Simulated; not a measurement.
A structure relaxed at PBE0-D4/def2-SVP, charge 0, singlet:

```xyz
15

C     0.969    0.147    3.118
C     0.463   -2.463   -2.100
N     0.537    0.971    3.827
N     0.271   -2.303   -3.242
N    -0.873    0.024   -1.580
N    -0.117    1.575    0.877
Pd    0.240   -0.381    0.167
S     1.561   -0.955    2.002
S     0.655   -2.594   -0.440
H    -0.810    0.984   -1.918
H    -1.863   -0.187   -1.445
H    -0.550   -0.591   -2.344
H    -0.072    1.579    1.908
H    -1.017    1.973    0.612
H     0.607    2.221    0.558
```

Give its formula and point group.

C₂H₆N₄PdS₂. Point group C2 (tolerance 0.1 Å).

Summarise the bond lengths by kind (pairs closer than 1.2 times the sum of covalent radii, bridged metal pairs left out).

2 × C–S 1.68 Å; 2 × Pd–S 2.33 Å; 2 × N–Pd 2.11 Å; 2 × C–N 1.17 Å; 6 × H–N 1.02 to 1.03 Å. The metal has 4 neighbours: N 2.11 Å, N 2.11 Å, S 2.33 Å, S 2.33 Å.

In the def2 sets Pd takes a core potential; there is no spin–orbit coupling. Another isomer (singlet) lies 0.25 eV lower at PBE0-D4/def2-TZVP; other spin states weren't run for this one.

Time and hardware: the PBE0-D4/def2-SVP relaxation behind this (15 atoms in its input) took 97 s (wall time) on 4 threads of Arm Neoverse V1. Command: `dft run in.yaml --threads 4 --pin off --events-out ev --progress --plain --max-ram 4787MiB`. The host was shared, and the program was a development build.
